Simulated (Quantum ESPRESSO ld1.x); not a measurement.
Values are calculated unless marked as measured or tabulated.
Species: Gd XXXVII. Configuration: [Ar] 3d10.

Level of theory: scalar-relativistic Kohn-Sham, LDA (Slater exchange, Perdew-Wang correlation), spin-polarised, spherical densities, point nucleus (ld1.x of Quantum ESPRESSO 7.5).

Energy parts (hartree):
total: -10497.281
kinetic: 11317.019
electron-nucleus: -23894.478
Hartree: 2267.943
exchange-correlation: -187.765

Orbitals (lengths in bohr, moments of r in powers of bohr; <r^-3> diverges for s and p1/2; r(90%) holds 90 % of the orbital's charge):
| orbital | occ. | eigenvalue (hartree) | <r^-3> | r(90%) | <r^2> |
|---|---|---|---|---|---|
| 1s | 2 | -1895.24 | - | 0.0396 | 0.0006554 |
| 2s | 2 | -358.011 | - | 0.144 | 0.01024 |
| 2p | 6 | -324.896 | 11480 | 0.134 | 0.008236 |
| 3s | 2 | -118.430 | - | 0.351 | 0.06568 |
| 3p | 6 | -108.137 | 2522 | 0.354 | 0.06509 |
| 3d | 10 | -94.9473 | 344.1 | 0.331 | 0.05350 |

The highest occupied level is 3d at -2583.6 eV. Summed over all electrons, <r^2> = 1.128 bohr^2, which gives a Langevin (diamagnetic) susceptibility term of -0.894 x 10^-6 cm^3/mol. The density falls to 0.001 e/bohr^3 at r = 0.78 bohr. For comparison, the ionisation energy in NIST's Atomic Spectra Database is 2621 eV (theoretical). In exact Kohn-Sham theory the highest level is minus the ionisation energy, but local and semilocal functionals leave it too shallow, through self-interaction and a potential that decays too fast; potentials with the right tail come closer.

The calculation behind this took 1.4 s of wall time on one thread (processor not recorded).
